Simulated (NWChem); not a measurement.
```json
[
 {"": "A", "SMILES": "N[Se]N", "formula": "N2H4Se", "geometry optimised at": "PBE0/def2-SVP"},
 {"": "B", "SMILES": "[NH2][SnH]", "formula": "SnNH3, singlet", "geometry optimised at": "PBE0/def2-SVP"},
 {"": "C", "SMILES": "[NH2][Mg][NH2]", "formula": "MgN2H4", "geometry optimised at": "PBE0/def2-SVP"},
 {"": "D", "SMILES": "[NH2][Be][NH2]", "formula": "BeN2H4", "geometry optimised at": "PBE0/def2-SVP"}
]
```

Q: Rank by static isotropic polarisability, lowest first, as NWChem gives it at B3LYP/def2-SVPD; def2 core potentials past Kr. Flexible species stand in one conformer each, which need not be the lowest.

A: D (34.7 bohr³), C (44.7 bohr³), A (48.5 bohr³), B (56.2 bohr³)
